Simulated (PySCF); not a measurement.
Isomers of C5H8O3, mass 116.047 u with the commonest isotopes. Theory: B3LYP/def2-SVPD in PySCF (dipole) on a GFN2-xTB geometry, gas phase. One conformer each, none proved a minimum here; rigid rotors.

Task: Order these by rotational constant C, smallest first.
A. `[CH3:1][O:2][C@@H:3]([CH3:4])[O:5][CH:6]=[C:7]=[O:8]` with C1–O2–C3–C4 174°, O2–C3–O5–C6 163°, C3–O5–C6–C7 -4°
B. `[CH3:1][C@H:2]([OH:3])/[CH:4]=[CH:5]/[O:6][CH:7]=[O:8]` with C1–C2–O3–H -178°, C1–C2–C4–C5 -117°, C4–C5–O6–C7 -178°, C5–O6–C7–O8 0°
C. `[O:1]=[CH:2][C@@H:3]1[CH2:4][O:5][C@@H:6]1[CH2:7][OH:8]` with O1–C2–C3–C4 177°, O5–C6–C7–O8 -52°, C6–C7–O8–H 55°
D. `[CH2:1]=[CH:2][O:3][CH2:4][O:5][C:6]([CH3:7])=[O:8]` with C1–C2–O3–C4 -1°, C2–O3–C4–O5 -79°, O3–C4–O5–C6 121°, C4–O5–C6–C7 -177°
E. `[O:1]=[C:2]1[CH2:3][C@H:4]([CH2:5][CH2:6][OH:7])[O:8]1` with C3–C4–C5–C6 -169°, C4–C5–C6–O7 -178°, C5–C6–O7–H -63°
F. `[O:1]=[CH:2][C@@H:3]1[CH2:4][O:5][C@H:6]1[CH2:7][OH:8]` with O1–C2–C3–C4 -147°, O5–C6–C7–O8 49°, C6–C7–O8–H -53°

Result: B (765.1 MHz), E (900.5 MHz), A (1092 MHz), F (1188 MHz), D (1215 MHz), C (1527 MHz).

Task: Order these by rotational constant B, smallest first.
A. `[CH2:1]=[CH:2][O:3][CH2:4][O:5][C:6]([CH3:7])=[O:8]` with C1–C2–O3–C4 -1°, C2–O3–C4–O5 -79°, O3–C4–O5–C6 121°, C4–O5–C6–C7 -177°
B. `[O:1]=[CH:2][C@@H:3]1[CH2:4][O:5][C@@H:6]1[CH2:7][OH:8]` with O1–C2–C3–C4 177°, O5–C6–C7–O8 -52°, C6–C7–O8–H 55°
C. `[CH3:1][C@H:2]([OH:3])/[CH:4]=[CH:5]/[O:6][CH:7]=[O:8]` with C1–C2–O3–H -178°, C1–C2–C4–C5 -117°, C4–C5–O6–C7 -178°, C5–O6–C7–O8 0°
D. `[O:1]=[CH:2][C@@H:3]1[CH2:4][O:5][C@H:6]1[CH2:7][OH:8]` with O1–C2–C3–C4 -147°, O5–C6–C7–O8 49°, C6–C7–O8–H -53°
E. `[O:1]=[C:2]1[CH2:3][C@H:4]([CH2:5][CH2:6][OH:7])[O:8]1` with C3–C4–C5–C6 -169°, C4–C5–C6–O7 -178°, C5–C6–O7–H -63°
F. `[CH3:1][O:2][C@@H:3]([CH3:4])[O:5][CH:6]=[C:7]=[O:8]` with C1–O2–C3–C4 174°, O2–C3–O5–C6 163°, C3–O5–C6–C7 -4°

Result: C (781.4 MHz), E (958.6 MHz), F (1211 MHz), A (1374 MHz), D (1440 MHz), B (2114 MHz).

Task: Order these by out-of-plane moment Σ m c² = (Ia + Ib − Ic)/2, smallest first.
A. `[O:1]=[CH:2][C@@H:3]1[CH2:4][O:5][C@H:6]1[CH2:7][OH:8]` with O1–C2–C3–C4 -147°, O5–C6–C7–O8 49°, C6–C7–O8–H -53°
B. `[O:1]=[CH:2][C@@H:3]1[CH2:4][O:5][C@@H:6]1[CH2:7][OH:8]` with O1–C2–C3–C4 177°, O5–C6–C7–O8 -52°, C6–C7–O8–H 55°
C. `[O:1]=[C:2]1[CH2:3][C@H:4]([CH2:5][CH2:6][OH:7])[O:8]1` with C3–C4–C5–C6 -169°, C4–C5–C6–O7 -178°, C5–C6–O7–H -63°
D. `[CH3:1][O:2][C@@H:3]([CH3:4])[O:5][CH:6]=[C:7]=[O:8]` with C1–O2–C3–C4 174°, O2–C3–O5–C6 163°, C3–O5–C6–C7 -4°
E. `[CH3:1][C@H:2]([OH:3])/[CH:4]=[CH:5]/[O:6][CH:7]=[O:8]` with C1–C2–O3–H -178°, C1–C2–C4–C5 -117°, C4–C5–O6–C7 -178°, C5–O6–C7–O8 0°

Result: C (24.10 u·Å²), E (37.11 u·Å²), A (37.51 u·Å²), B (42.76 u·Å²), D (45.48 u·Å²).

```json
{"SMILES": "O=C1C[C@H](CCO)O1", "point group": "C1", "Ia (u·Å²)": "82.24", "Ib (u·Å²)": "527.22", "Ic (u·Å²)": "561.25", "κ": "-0.98", "μa (D)": "1.47", "μb (D)": "2.81", "μc (D)": "0.14"}
{"SMILES": "O=C[C@@H]1CO[C@@H]1CO", "point group": "C1", "Ia (u·Å²)": "177.44", "Ib (u·Å²)": "239.06", "Ic (u·Å²)": "330.98", "κ": "-0.11", "μa (D)": "2.54", "μb (D)": "1.49", "μc (D)": "0.20"}
{"SMILES": "O=C[C@@H]1CO[C@H]1CO", "point group": "C1", "Ia (u·Å²)": "149.44", "Ib (u·Å²)": "350.99", "Ic (u·Å²)": "425.41", "κ": "-0.77", "μa (D)": "0.82", "μb (D)": "1.92", "μc (D)": "0.85"}
{"SMILES": "CO[C@@H](C)OC=C=O", "point group": "C1", "Ia (u·Å²)": "136.24", "Ib (u·Å²)": "417.36", "Ic (u·Å²)": "462.64", "κ": "-0.91", "μa (D)": "0.57", "μb (D)": "0.78", "μc (D)": "0.05"}
{"SMILES": "C[C@H](O)/C=C/OC=O", "point group": "C1", "Ia (u·Å²)": "88.00", "Ib (u·Å²)": "646.75", "Ic (u·Å²)": "660.53", "κ": "-0.99", "μa (D)": "0.02", "μb (D)": "0.25", "μc (D)": "0.93"}
{"SMILES": "C=COCOC(C)=O", "point group": "C1", "Ia (u·Å²)": "139.11", "Ib (u·Å²)": "367.91", "Ic (u·Å²)": "415.81", "κ": "-0.87", "μa (D)": "0.53", "μb (D)": "0.73", "μc (D)": "0.99"}
```

Cost: 6 timed runs behind this (TDDFT B3LYP/def2-SVPD; inputs of 16 atoms) took 69 to 81 s of wall time each (median 76 s), on one thread (processor not recorded).
